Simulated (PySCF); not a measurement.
## The 3-electron isoelectronic series, spin-free X2C

All values are computed (PySCF 2.14, energy differences of UHF-based or UKS calculations, no spin-orbit coupling). Each ion has its own even-tempered basis scaled to its charge (17s8p5d5f4g for the first); frozen: nothing. Ionisation energies in eV, correlation energies of the ion in mhartree.

```json
{"ion": "Cf⁹⁵⁺", "configuration": "[He] 2s1 (2S)", "UHF": "38516.6", "LDA": "38494.1", "PBE": "38532.5", "PBE0": "38528.6", "r2SCAN": "38513.5", "MP2 (all electrons)": "38516.9", "E_corr MP2": "-121.2", "NIST (with spin-orbit, Breit and QED)": "38443.5 ± 1 (t)"}
{"ion": "Es⁹⁶⁺", "configuration": "[He] 2s1 (2S)", "UHF": "39527.6", "LDA": "39504.6", "PBE": "39544.2", "PBE0": "39540.1", "r2SCAN": "39524.8", "MP2 (all electrons)": "39528.0", "E_corr MP2": "-123.8", "NIST (with spin-orbit, Breit and QED)": "39451.4 ± 1 (t)"}
{"ion": "Fm⁹⁷⁺", "configuration": "[He] 2s1 (2S)", "UHF": "40561.1", "LDA": "40537.6", "PBE": "40578.3", "PBE0": "40574.0", "r2SCAN": "40558.4", "MP2 (all electrons)": "40561.5", "E_corr MP2": "-126.6", "NIST (with spin-orbit, Breit and QED)": "40482.2 ± 1.1 (t)"}
{"ion": "Md⁹⁸⁺", "configuration": "[He] 2s1 (2S)", "UHF": "41618.8", "LDA": "41594.7", "PBE": "41636.6", "PBE0": "41632.2", "r2SCAN": "41616.3", "MP2 (all electrons)": "41619.1", "E_corr MP2": "-129.6", "NIST (with spin-orbit, Breit and QED)": "41548 ± 6 (t)"}
{"ion": "No⁹⁹⁺", "configuration": "[He] 2s1 (2S)", "UHF": "42700.9", "LDA": "42676.3", "PBE": "42719.4", "PBE0": "42714.8", "r2SCAN": "42698.7", "MP2 (all electrons)": "42701.3", "E_corr MP2": "-132.7", "NIST (with spin-orbit, Breit and QED)": "42632 ± 6 (t)"}
{"ion": "Lr¹⁰⁰⁺", "configuration": "[He] 2s1 (2S)", "UHF": "43808.0", "LDA": "43782.8", "PBE": "43827.2", "PBE0": "43822.5", "r2SCAN": "43806.0", "MP2 (all electrons)": "43808.4", "E_corr MP2": "-135.8", "NIST (with spin-orbit, Breit and QED)": "43759 ± 6 (t)"}
```

Each ion has its own basis, which adds noise of up to about 0.1 % along the series.

NIST values marked (s) are semi-empirical, (t) theoretical. Open shells are high-spin determinants of the terms that Hund's rules give.

At high Z the X2C-1e correlation energies are inflated by the missing two-electron picture change in the 1s pairs.
